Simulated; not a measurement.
Species: BSi28H36 nanodot (central Si replaced) (charge 0, multiplicity 2).

The numbers are results of PBE-D3(BJ)/def2-SVP, not measurements. No frequencies were computed at this level.

Input:
```yaml
crystal:
  periodic: [false, false, false]
  atoms:
    - { symbol: B, position_ang: [0.00006, 0.000424, 0.000452] }
    - { symbol: Si, position_ang: [-1.202606, -1.20272, 1.20242] }
    - { symbol: Si, position_ang: [-1.202579, 1.20243, -1.202682] }
    - { symbol: Si, position_ang: [1.202253, -1.202424, -1.202395] }
    - { symbol: Si, position_ang: [1.202965, 1.202824, 1.202785] }
    - { symbol: Si, position_ang: [-2.655591, -2.655573, -0.04948] }
    - { symbol: Si, position_ang: [-2.655576, -0.049433, -2.655566] }
    - { symbol: Si, position_ang: [-2.655388, 0.049403, 2.655386] }
    - { symbol: Si, position_ang: [-2.655389, 2.655402, 0.049418] }
    - { symbol: Si, position_ang: [-0.049355, -2.65552, -2.655508] }
    - { symbol: Si, position_ang: [0.049413, -2.655476, 2.655452] }
    - { symbol: Si, position_ang: [0.049408, 2.65545, -2.655483] }
    - { symbol: Si, position_ang: [-0.049494, 2.655464, 2.655448] }
    - { symbol: Si, position_ang: [2.655402, -2.655441, 0.049339] }
    - { symbol: Si, position_ang: [2.655402, 0.049281, -2.655429] }
    - { symbol: Si, position_ang: [2.655556, -0.049566, 2.655518] }
    - { symbol: Si, position_ang: [2.655572, 2.655531, -0.049608] }
    - { symbol: Si, position_ang: [-4.0813, -1.47486, -1.474877] }
    - { symbol: Si, position_ang: [-4.081284, 1.474911, 1.474905] }
    - { symbol: Si, position_ang: [-1.474894, -4.081269, -1.474903] }
    - { symbol: Si, position_ang: [-1.474875, -1.474887, -4.081258] }
    - { symbol: Si, position_ang: [-1.474857, 1.474858, 4.081307] }
    - { symbol: Si, position_ang: [-1.474878, 4.081326, 1.474871] }
    - { symbol: Si, position_ang: [1.474884, -4.081287, 1.474876] }
    - { symbol: Si, position_ang: [1.474841, -1.474873, 4.081299] }
    - { symbol: Si, position_ang: [1.474879, 1.474837, -4.081279] }
    - { symbol: Si, position_ang: [1.474872, 4.081301, -1.474922] }
    - { symbol: Si, position_ang: [4.081295, -1.474932, 1.474836] }
    - { symbol: Si, position_ang: [4.081299, 1.474817, -1.474942] }
    - { symbol: H, position_ang: [-3.45406, -3.454018, 0.907628] }
    - { symbol: H, position_ang: [-3.454066, 0.907605, -3.454051] }
    - { symbol: H, position_ang: [-3.453928, -0.9075, 3.453962] }
    - { symbol: H, position_ang: [-3.453914, 3.453952, -0.907534] }
    - { symbol: H, position_ang: [0.907549, -3.454072, -3.454065] }
    - { symbol: H, position_ang: [-0.907556, -3.453968, 3.454007] }
    - { symbol: H, position_ang: [-0.90755, 3.453996, -3.453997] }
    - { symbol: H, position_ang: [0.907563, 3.453941, 3.453935] }
    - { symbol: H, position_ang: [3.453965, -3.453998, -0.907562] }
    - { symbol: H, position_ang: [3.453984, -0.90757, -3.45401] }
    - { symbol: H, position_ang: [3.453999, 0.90755, 3.45398] }
    - { symbol: H, position_ang: [3.453996, 3.453963, 0.907566] }
    - { symbol: H, position_ang: [-4.800311, -2.386015, -2.386011] }
    - { symbol: H, position_ang: [-5.191381, -0.797589, -0.797608] }
    - { symbol: H, position_ang: [-5.191373, 0.79765, 0.797647] }
    - { symbol: H, position_ang: [-4.800246, 2.386088, 2.386063] }
    - { symbol: H, position_ang: [-2.386075, -4.80028, -2.38601] }
    - { symbol: H, position_ang: [-0.797655, -5.191366, -0.797621] }
    - { symbol: H, position_ang: [-2.386037, -2.385995, -4.800301] }
    - { symbol: H, position_ang: [-0.797634, -0.797614, -5.19141] }
    - { symbol: H, position_ang: [-2.38598, 2.386036, 4.800321] }
    - { symbol: H, position_ang: [-0.797571, 0.797606, 5.191438] }
    - { symbol: H, position_ang: [-2.38602, 4.800301, 2.386051] }
    - { symbol: H, position_ang: [-0.797591, 5.191401, 0.797621] }
    - { symbol: H, position_ang: [0.797598, -5.191385, 0.797638] }
    - { symbol: H, position_ang: [2.386024, -4.800281, 2.386043] }
    - { symbol: H, position_ang: [0.797606, -0.797586, 5.191444] }
    - { symbol: H, position_ang: [2.386009, -2.386004, 4.800316] }
    - { symbol: H, position_ang: [0.797588, 0.797589, -5.191417] }
    - { symbol: H, position_ang: [2.386001, 2.385993, -4.800321] }
    - { symbol: H, position_ang: [0.797629, 5.191381, -0.797628] }
    - { symbol: H, position_ang: [2.386058, 4.800287, -2.386048] }
    - { symbol: H, position_ang: [4.800268, -2.38606, 2.386034] }
    - { symbol: H, position_ang: [5.191397, -0.797644, 0.797612] }
    - { symbol: H, position_ang: [5.191385, 0.797583, -0.79764] }
    - { symbol: H, position_ang: [4.800289, 2.38602, -2.386051] }
basis:
  gaussian: { orbitals: def2-svp }
hamiltonian:
  xc: pbe
  dispersion: d3bj
relax:
  max_steps: 150
  f_tol: 0.02
scf:
  lower_state_search: light
magnetization:
  spin_polarized: true
  initial_magnetization: 1
```

Output:

```
[...]
these checks for a lower state are left out or cut short: starts, cluster_reference, orbital_swaps, neighbouring_geometries, increment
7730 factors; their error is unknown
mean field -221658.84375842 eV, -8145.8122623614 hartree, gradient 1.2e-5 eV, S^2 0.751196; 0 other end points of the search recorded, 0 dependent functions left out
reference -221658.84385222 eV, -8145.8122658085 hartree; 217, 216 occupied and 481, 482 virtual orbitals, 7730 factors
relax step   6: F+E_penalty+E_count = -221664.09050139 eV  Δ(F+E_penalty+E_count) = -1.563e-3 eV  max|allowed force component| = 4.836e-2 eV/Å  Δτ_max = 0.0083 Å  (57 SCF iters, accepted)
these checks for a lower state are left out or cut short: starts, cluster_reference, orbital_swaps, neighbouring_geometries, increment
7730 factors; their error is unknown
mean field evaluation 256: about -221658.8480 eV, gradient 1.4e-1 eV
mean field -221658.84851861 eV, -8145.8124372951 hartree, gradient 4.8e-6 eV, S^2 0.751342; 0 other end points of the search recorded, 0 dependent functions left out
reference -221658.84861233 eV, -8145.8124407391 hartree; 217, 216 occupied and 481, 482 virtual orbitals, 7730 factors
relax step   7: F+E_penalty+E_count = -221664.09696496 eV  Δ(F+E_penalty+E_count) = -6.464e-3 eV  max|allowed force component| = 2.050e-1 eV/Å  Δτ_max = 0.0566 Å  (61 SCF iters, accepted)
these checks for a lower state are left out or cut short: starts, cluster_reference, orbital_swaps, neighbouring_geometries, increment
7730 factors; their error is unknown
mean field -221658.85452986 eV, -8145.8126582045 hartree, gradient 1.7e-5 eV, S^2 0.751412; 0 other end points of the search recorded, 0 dependent functions left out
reference -221658.85462356 eV, -8145.8126616478 hartree; 217, 216 occupied and 481, 482 virtual orbitals, 7730 factors
relax step   8: F+E_penalty+E_count = -221664.10356964 eV  Δ(F+E_penalty+E_count) = -6.605e-3 eV  max|allowed force component| = 2.133e-1 eV/Å  Δτ_max = 0.0250 Å  (56 SCF iters, accepted)
these checks for a lower state are left out or cut short: starts, cluster_reference, orbital_swaps, neighbouring_geometries, increment
7730 factors; their error is unknown
mean field -221658.76802357 eV, -8145.8094791570 hartree, gradient 3.4e-5 eV, S^2 0.751756; 0 other end points of the search recorded, 0 dependent functions left out
reference -221658.76811778 eV, -8145.8094826191 hartree; 217, 216 occupied and 481, 482 virtual orbitals, 7730 factors
relax step   9: F+E_penalty+E_count = -221664.02251508 eV  Δ(F+E_penalty+E_count) = +8.105e-2 eV  max|allowed force component| = 3.924e-1 eV/Å  Δτ_max = 0.1779 Å  (46 SCF iters, rejected (line search))
these checks for a lower state are left out or cut short: starts, cluster_reference, orbital_swaps, neighbouring_geometries, increment
7730 factors; their error is unknown
mean field evaluation 288: about -221659.7381 eV, gradient 4.4e0 eV
mean field -221658.86898771 eV, -8145.8131895206 hartree, gradient 1.5e-5 eV, S^2 0.751468; 0 other end points of the search recorded, 0 dependent functions left out
reference -221658.86908145 eV, -8145.8131929655 hartree; 217, 216 occupied and 481, 482 virtual orbitals, 7730 factors
relax step  10: F+E_penalty+E_count = -221664.11879334 eV  Δ(F+E_penalty+E_count) = -1.522e-2 eV  max|allowed force component| = 4.403e-1 eV/Å  Δτ_max = 0.0620 Å  (56 SCF iters, accepted)
these checks for a lower state are left out or cut short: starts, cluster_reference, orbital_swaps, neighbouring_geometries, increment
7730 factors; their error is unknown
mean field -221658.83825979 eV, -8145.8120602903 hartree, gradient 1.4e-5 eV, S^2 0.751692; 0 other end points of the search recorded, 0 dependent functions left out
reference -221658.83835387 eV, -8145.8120637478 hartree; 217, 216 occupied and 481, 482 virtual orbitals, 7730 factors
relax step  11: F+E_penalty+E_count = -221664.08911180 eV  Δ(F+E_penalty+E_count) = +2.968e-2 eV  max|allowed force component| = 3.967e-1 eV/Å  Δτ_max = 0.1000 Å  (46 SCF iters, rejected (line search))
these checks for a lower state are left out or cut short: starts, cluster_reference, orbital_swaps, neighbouring_geometries, increment
7730 factors; their error is unknown
mean field -221658.89178420 eV, -8145.8140272763 hartree, gradient 2.6e-5 eV, S^2 0.751573; 0 other end points of the search recorded, 0 dependent functions left out
reference -221658.89187806 eV, -8145.8140307255 hartree; 217, 216 occupied and 481, 482 virtual orbitals, 7730 factors
relax step  12: F+E_penalty+E_count = -221664.14258232 eV  Δ(F+E_penalty+E_count) = -2.379e-2 eV  max|allowed force component| = 6.796e-2 eV/Å  Δτ_max = 0.0475 Å  (48 SCF iters, accepted)
these checks for a lower state are left out or cut short: starts, cluster_reference, orbital_swaps, neighbouring_geometries, increment
7730 factors; their error is unknown
mean field -221658.89488502 eV, -8145.8141412293 hartree, gradient 3.0e-5 eV, S^2 0.751607; 0 other end points of the search recorded, 0 dependent functions left out
reference -221658.89497896 eV, -8145.8141446814 hartree; 217, 216 occupied and 481, 482 virtual orbitals, 7730 factors
relax step  13: F+E_penalty+E_count = -221664.14611874 eV  Δ(F+E_penalty+E_count) = -3.536e-3 eV  max|allowed force component| = 7.676e-2 eV/Å  Δτ_max = 0.0245 Å  (45 SCF iters, accepted)
these checks for a lower state are left out or cut short: starts, cluster_reference, orbital_swaps, neighbouring_geometries, increment
7730 factors; their error is unknown
mean field evaluation 320: about -221659.7963 eV, gradient 1.0e0 eV
mean field -221658.89744545 eV, -8145.8142353231 hartree, gradient 1.7e-5 eV, S^2 0.751600; 0 other end points of the search recorded, 0 dependent functions left out
reference -221658.89753939 eV, -8145.8142387754 hartree; 217, 216 occupied and 481, 482 virtual orbitals, 7730 factors
relax step  14: F+E_penalty+E_count = -221664.14832657 eV  Δ(F+E_penalty+E_count) = -2.208e-3 eV  max|allowed force component| = 4.286e-2 eV/Å  Δτ_max = 0.0148 Å  (47 SCF iters, accepted)
these checks for a lower state are left out or cut short: starts, cluster_reference, orbital_swaps, neighbouring_geometries, increment
7730 factors; their error is unknown
mean field -221658.89765039 eV, -8145.8142428547 hartree, gradient 1.9e-5 eV, S^2 0.751598; 0 other end points of the search recorded, 0 dependent functions left out
reference -221658.89774432 eV, -8145.8142463066 hartree; 217, 216 occupied and 481, 482 virtual orbitals, 7730 factors
relax step  15: F+E_penalty+E_count = -221664.14898041 eV  Δ(F+E_penalty+E_count) = -6.538e-4 eV  max|allowed force component| = 1.565e-2 eV/Å  Δτ_max = 0.0098 Å  (47 SCF iters, accepted)
7730 factors; their error is unknown
mean field evaluation 352: about -221658.8977 eV, gradient 5.6e-3 eV
mean field evaluation 384: about -221658.1537 eV, gradient 2.9e-1 eV
mean field -221658.89765039 eV, -8145.8142428547 hartree, gradient 1.9e-5 eV, S^2 0.751598; 9 other end points of the search recorded, 0 dependent functions left out
reference -221658.89774432 eV, -8145.8142463066 hartree; 217, 216 occupied and 481, 482 virtual orbitals, 7730 factors
Total energy: -221664.14907434 eV, -8146.0072291253 hartree
Atom 0 at     0.006565     0.138219    -0.006082 Å, force    -0.013363     0.000213     0.015647 eV/Å
Atom 1 at    -1.101500    -1.234532     1.099267 Å, force     0.014225    -0.000368    -0.014784 eV/Å
Atom 2 at    -1.206151     1.220783    -1.200078 Å, force     0.001913    -0.005953    -0.003563 eV/Å
Atom 3 at     1.100236    -1.239669    -1.097104 Å, force    -0.000733    -0.010966    -0.002665 eV/Å
Atom 4 at     1.202092     1.220887     1.205325 Å, force     0.002851    -0.005684    -0.006406 eV/Å
Atom 5 at    -2.620637    -2.653281    -0.032855 Å, force     0.000234     0.000523     0.003248 eV/Å
Atom 6 at    -2.649093     0.029726    -2.650514 Å, force     0.004895     0.003868     0.002600 eV/Å
Atom 7 at    -2.553967     0.000503     2.556266 Å, force    -0.004934     0.008803     0.007677 eV/Å
Atom 8 at    -2.635545     2.708768    -0.034120 Å, force    -0.000309     0.003726    -0.000242 eV/Å
Atom 9 at    -0.025133    -2.659421    -2.619375 Å, force    -0.001572     0.003671     0.002606 eV/Å
Atom 10 at     0.030252    -2.657613     2.614058 Å, force    -0.001096     0.003353     0.001823 eV/Å
Atom 11 at    -0.041617     2.703505    -2.638159 Å, force     0.000229     0.000810     0.001754 eV/Å
Atom 12 at     0.039693     2.706348     2.639435 Å, force    -0.001923     0.002069     0.001317 eV/Å
Atom 13 at     2.626443    -2.655495     0.028134 Å, force    -0.003180     0.000974     0.001848 eV/Å
Atom 14 at     2.555315    -0.006123    -2.557825 Å, force     0.001490     0.011393    -0.003364 eV/Å
Atom 15 at     2.650606     0.029433     2.649683 Å, force    -0.005448     0.003729    -0.000546 eV/Å
Atom 16 at     2.634397     2.705972     0.035462 Å, force    -0.002070     0.001989     0.003598 eV/Å
Atom 17 at    -4.051834    -1.462441    -1.480846 Å, force    -0.001578    -0.002899     0.000344 eV/Å
Atom 18 at    -4.011466     1.452735     1.409553 Å, force    -0.001027    -0.003086    -0.001459 eV/Å
Atom 19 at    -1.477708    -4.121360    -1.477546 Å, force    -0.001829    -0.001241    -0.002906 eV/Å
Atom 20 at    -1.477492    -1.468270    -4.046574 Å, force    -0.002443    -0.003639    -0.002653 eV/Å
Atom 21 at    -1.406362     1.451734     4.014408 Å, force     0.000120    -0.002301    -0.000071 eV/Å
Atom 22 at    -1.448684     4.100877     1.455156 Å, force    -0.003111     0.001367    -0.000740 eV/Å
Atom 23 at     1.481151    -4.121603     1.473954 Å, force     0.004028    -0.001167     0.000453 eV/Å
Atom 24 at     1.477773    -1.466977     4.046360 Å, force     0.001718    -0.002628     0.000993 eV/Å
Atom 25 at     1.402762     1.445856    -4.011375 Å, force     0.002950    -0.001415    -0.001742 eV/Å
Atom 26 at     1.445115     4.097785    -1.451894 Å, force     0.003818     0.001589    -0.000029 eV/Å
Atom 27 at     4.052735    -1.464012     1.480778 Å, force     0.002827    -0.003341    -0.000718 eV/Å
Atom 28 at     4.008498     1.447103    -1.406827 Å, force     0.002543    -0.002511    -0.000717 eV/Å
Atom 29 at    -3.395844    -3.407105     1.023483 Å, force     0.000078     0.003255    -0.000010 eV/Å
Atom 30 at    -3.456752     1.011399    -3.467458 Å, force    -0.001760    -0.001745     0.001140 eV/Å
Atom 31 at    -3.308788    -1.071310     3.311906 Å, force    -0.000749     0.000265    -0.000836 eV/Å
Atom 32 at    -3.451556     3.518215    -1.014228 Å, force     0.000287    -0.003473     0.001305 eV/Å
Atom 33 at     1.030208    -3.412495    -3.396129 Å, force    -0.001088     0.000071    -0.000901 eV/Å
Atom 34 at    -1.027128    -3.410648     3.388435 Å, force     0.001607     0.000026     0.001172 eV/Å
Atom 35 at    -1.025255     3.507891    -3.454599 Å, force     0.002212     0.000509    -0.001808 eV/Å
Atom 36 at     1.023743     3.511390     3.454675 Å, force    -0.002019     0.000585     0.002182 eV/Å
Atom 37 at     3.403697    -3.409156    -1.026470 Å, force     0.000128     0.002768    -0.000930 eV/Å
Atom 38 at     3.310888    -1.076193    -3.314601 Å, force     0.001409    -0.001285     0.000181 eV/Å
Atom 39 at     3.459992     1.010799     3.465266 Å, force     0.001377    -0.001559    -0.000564 eV/Å
Atom 40 at     3.452112     3.515538     1.014080 Å, force    -0.000428    -0.003448    -0.001002 eV/Å
Atom 41 at    -4.658977    -2.437337    -2.461935 Å, force     0.001170     0.001507    -0.000248 eV/Å
Atom 42 at    -5.175165    -0.781582    -0.749317 Å, force    -0.001795    -0.001877    -0.000923 eV/Å
Atom 43 at    -5.130135     0.737031     0.706775 Å, force     0.000315     0.002437     0.000717 eV/Å
Atom 44 at    -4.613505     2.382332     2.437314 Å, force     0.000954    -0.000404     0.001385 eV/Å
Atom 45 at    -2.447913    -4.747026    -2.450214 Å, force     0.001187     0.000597     0.000780 eV/Å
Atom 46 at    -0.757400    -5.221560    -0.748204 Å, force    -0.000421     0.000749    -0.002330 eV/Å
Atom 47 at    -2.461541    -2.444963    -4.646502 Å, force     0.001195     0.002359     0.000493 eV/Å
Atom 48 at    -0.752291    -0.791605    -5.176674 Å, force     0.000917    -0.001990     0.000448 eV/Å
Atom 49 at    -2.434583     2.383590     4.612500 Å, force     0.000037    -0.001433    -0.000714 eV/Å
Atom 50 at    -0.708079     0.736513     5.136268 Å, force     0.000507     0.002628    -0.002007 eV/Å
Atom 51 at    -2.433559     4.687534     2.439611 Å, force     0.002007    -0.000826    -0.001146 eV/Å
Atom 52 at    -0.755212     5.240832     0.761564 Å, force    -0.000302    -0.001663     0.001026 eV/Å
Atom 53 at     0.759453    -5.221207     0.745087 Å, force     0.000514     0.000659     0.002388 eV/Å
Atom 54 at     2.450341    -4.748083     2.447126 Å, force    -0.001151     0.000957    -0.000923 eV/Å
Atom 55 at     0.747207    -0.788163     5.171674 Å, force    -0.000340    -0.002405    -0.000009 eV/Å
Atom 56 at     2.459649    -2.442424     4.651661 Å, force    -0.000859     0.002226    -0.001007 eV/Å
Atom 57 at     0.705261     0.732340    -5.134656 Å, force    -0.001033     0.002274     0.001658 eV/Å
Atom 58 at     2.432294     2.377656    -4.607712 Å, force    -0.000779    -0.001799     0.000377 eV/Å
Atom 59 at     0.750205     5.235633    -0.756465 Å, force     0.000442    -0.001160    -0.001374 eV/Å
Atom 60 at     2.429349     4.686650    -2.435693 Å, force    -0.001986    -0.000748     0.001059 eV/Å
Atom 61 at     4.655625    -2.439671     2.463849 Å, force    -0.001057     0.001502    -0.000318 eV/Å
Atom 62 at     5.180030    -0.784562     0.753891 Å, force     0.000941    -0.001881     0.000875 eV/Å
Atom 63 at     5.128960     0.733436    -0.704980 Å, force    -0.000442     0.002150    -0.000536 eV/Å
Atom 64 at     4.608217     2.376868    -2.435994 Å, force    -0.000301    -0.000709    -0.000900 eV/Å
Dipole moment:     0.007069     0.038356    -0.006953 e Å
```

Cost: around 2.6 core-hours (rough).
